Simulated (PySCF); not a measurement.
Cost against size for one kind of job: GIAO PBE0/pcSseg-1 NMR shielding, non-relativistic, gas phase in PySCF 2.14.0, density-fitted response routines; work: shieldings, ring-centre shieldings, charges and field gradients. Hardware: one thread, Intel Xeon at 2.50 GHz (x86_64) (shared host). The host was shared with other jobs, so the times are rough. Peak memory is the resident size of the whole Python process, interpreter and libraries included.

| species (SMILES) | atoms | electrons | basis functions | SCF cycles | wall time | peak memory |
| --- | --- | --- | --- | --- | --- | --- |
| CC1=C[C@@H]1[Si@@H](BF)CF | 18 | 76 | 205 | 14 | ? | ? |
| CB(C)N1CCN[SiH2]1 | 21 | 70 | 208 | 14 | ? | ? |
| C[C@@H]1CCNCC[AsH]1 | 22 | 90 | 230 | 12 | 2.4 min | 1.1 GiB |
| CC1(C)O[Si@@H](O[SiH3])[Si@@H]1Cl | 20 | 104 | 236 | 14 | 2.8 min | 1.0 GiB |
| B[C@H]1C[Se]c2ccccc21 | 19 | 96 | 239 | 12 | 3.7 min | 1.1 GiB |

Problem. Estimate the withheld figures.

Solution. `CC1=C[C@@H]1[Si@@H](BF)CF`: 96 s, 0.92 GiB; `CB(C)N1CCN[SiH2]1`: 1.8 min, 1.0 GiB.

Problem. Which species took longest, and how many times the shortest run?

Solution. `B[C@H]1C[Se]c2ccccc21`, at 3.7 min: about 2.3 times the shortest (96 s).
